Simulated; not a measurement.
`B[SiH2]N[SiH3]` + `[F][Al]([F])[SH]` → `B[S][Al]([F])[F]` + `[SiH3]N[SiH3]` at 700 K and 1 bar (cleavage of the B–Si bond).

Isolated molecules relaxed with PBE0-D4/def2-TZVP; ΔE leaves out vibrations. CCSD(T)/CBS adds triple-zeta CCSD(T) − MP2 to the extrapolated MP2 energy (def2 sets, frozen cores). This one scheme is used for every species. Each species was taken in one conformer, which may not be the lowest. Close contacts that the SMILES don't draw, and that count in the energies: H···Al 1.92 Å in `B[S][Al]([F])[F]`.

```json
{"species": "`B[SiH2]N[SiH3]`", "CCSD(T)/CBS energy (Eh)": "-662.46710", "H − E (kJ/mol)": "295.2", "S (J/(mol·K))": "505.2"}
{"species": "`[F][Al]([F])[SH]`", "CCSD(T)/CBS energy (Eh)": "-840.18239", "H − E (kJ/mol)": "91.0", "S (J/(mol·K))": "388.8"}
{"species": "`B[S][Al]([F])[F]`", "CCSD(T)/CBS energy (Eh)": "-865.59097", "H − E (kJ/mol)": "141.3", "S (J/(mol·K))": "430.8"}
{"species": "`[SiH3]N[SiH3]`", "CCSD(T)/CBS energy (Eh)": "-637.10515", "H − E (kJ/mol)": "245.6", "S (J/(mol·K))": "444.2"}
```

H − E and S are ideal-gas, rigid-rotor, harmonic terms from PBE0-D4/def2-TZVP, for one conformer and one mirror image of each species. 1 Eh = 2625.50 kJ/mol, R = 8.31446 J/(mol·K).

Problem. By hand: ΔE, ΔH, ΔS and ΔG.

Solution. ΔE = (-865.59097) + (-637.10515) − (-662.46710) − (-840.18239) = -0.04663 Eh = -122.4 kJ/mol. Δ(H − E) = 141.3 + 245.6 − 295.2 − 91.0 = 0.7, so ΔH = -121.7 kJ/mol. ΔS = 430.8 + 444.2 − 505.2 − 388.8 = -19.0 J/(mol·K). ΔG = -121.7 − 700 × (-19.0)/1000 = -108.4 kJ/mol.

Problem. By hand: the equilibrium constant, and the temperature at which ΔG would vanish if ΔH and ΔS stayed fixed.

Solution. log₁₀ K = −ΔG/(RT ln 10) = 8.1. ΔG = 0 at ΔH/ΔS = 6405 K, far beyond where these terms or the molecules hold.

ΔH outweighs TΔS. A doubt of 5 kJ/mol in ΔE shifts log₁₀ K by 0.4 here. Other conformers and mirror images would add mixing entropy, several J/(mol·K) or more a flexible species. Modes under 60 cm⁻¹, often nearly free rotors, make the harmonic entropy too high. These are equilibria of isolated gas molecules and say nothing of rates. Largest T1 diagnostic: 0.015 (customary marks: 0.02 for closed shells, 0.045 for open ones).

Wall times of runs on species here (5 to 12 atoms): PBE0-D4/def2-TZVP relaxation (4 runs), 10 to 63 s each; PBE0-D4/def2-TZVP vibrational analysis (4 runs), 26 s to 2.8 min each. They ran on 2 to 4 threads of Arm Neoverse V1 or Intel Xeon Platinum 8375C (where recorded). Some hosts were shared, and the program was a development build.
